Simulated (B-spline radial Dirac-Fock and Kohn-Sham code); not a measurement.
Core and valence levels of Db⁹⁺

System: dubnium as Db⁹⁺, [Rn] 5f10 (tabulated as the ground configuration, which this calculation does not bear out); nuclear rms radius 5.9599 fm (A = 268).

Method: Dirac-Fock (average of configuration) total-energy differences with a finite nucleus, the Breit interaction including its frequency dependence, and self-energy and vacuum-polarisation corrections. Computed with a radial B-spline solver. Electron correlation is not included. Energies are counted from the vacuum level.

All terms are in eV, carry their sign (relaxation lowers the binding energy) and add up to the binding energy; ⟨r⟩ is the mean radius of the orbital in the initial state.

```tsv
subshell	−ε (Koopmans)	relaxation	Gaunt	retardation	QED	binding energy	⟨r⟩ (bohr)
K	162190.2	-116.55	-855.09	83.29	-414.26	160887.6	0.011
L1	32297.1	-68.08	-112.83	9.35	-75.19	32050.3	0.045
L2	31290.3	-75.23	-187.32	15.23	-11.71	31031.2	0.036
L3	23713.1	-65.61	-108.40	27.99	-10.92	23556.2	0.048
M1	8700.4	-38.10	-23.90	2.14	-17.41	8623.1	0.119
M2	8233.9	-40.15	-38.77	2.44	-3.23	8154.2	0.111
M3	6414.6	-34.91	-21.84	5.94	-3.13	6360.7	0.133
M4	5700.4	-39.21	-16.89	1.76	1.06	5647.1	0.114
M5	5367.7	-37.62	-11.99	1.91	0.30	5320.3	0.120
N1	2549.2	-17.57	-6.00	0.54	-4.84	2521.4	0.257
N2	2328.0	-17.94	-9.78	0.57	-0.78	2300.1	0.253
N3	1817.9	-15.23	-4.92	1.52	-0.79	1798.4	0.293
N4	1473.4	-15.83	-3.12	0.26	0.33	1455.0	0.285
N5	1385.3	-15.09	-1.88	0.32	0.14	1368.8	0.296
N6	932.2	-16.62	-0.29	-0.12	0.36	915.6	0.277
N7	907.4	-16.20	0.28	-0.11	0.27	891.6	0.283
O1	744.5	-6.47	-1.50	0.12	-1.33	735.3	0.518
O2	647.8	-6.24	-2.40	0.12	-0.17	639.1	0.530
O3	509.7	-4.83	-1.08	0.38	-0.18	504.0	0.608
O4	365.3	-4.29	-0.49	0.03	0.11	360.6	0.653
O5	344.3	-3.94	-0.21	0.05	0.06	340.3	0.678
O6,7	176.5	-2.70	0.20	-0.04	0.07	174.1	0.822
P1	232.3	-1.03	-0.35	0.02	-0.33	230.6	1.059
P2	195.3	-0.95	-0.53	0.02	-0.04	193.8	1.123
P3	163.0	-0.58	-0.22	0.08	-0.03	162.3	1.293
```

For the deepest level, K (1s), the Breit terms make up -0.480 % of the binding energy, QED -0.257 % and orbital relaxation -0.072 %.

Spin-orbit splittings: 2p 7475.0 eV, 3p 1793.5 eV, 3d 326.8 eV, 4p 501.7 eV, 4d 86.27 eV, 4f 23.92 eV, 5p 135.1 eV, 5d 20.39 eV.

Going to the tabulated ground configuration of the next ion removes an electron from O6,7 (5f), computed at 174.1 eV. NIST lists 172 ± 2.2 eV as the ionisation energy of this species (theoretical), -2.07 eV from the computed value, within the stated uncertainty.
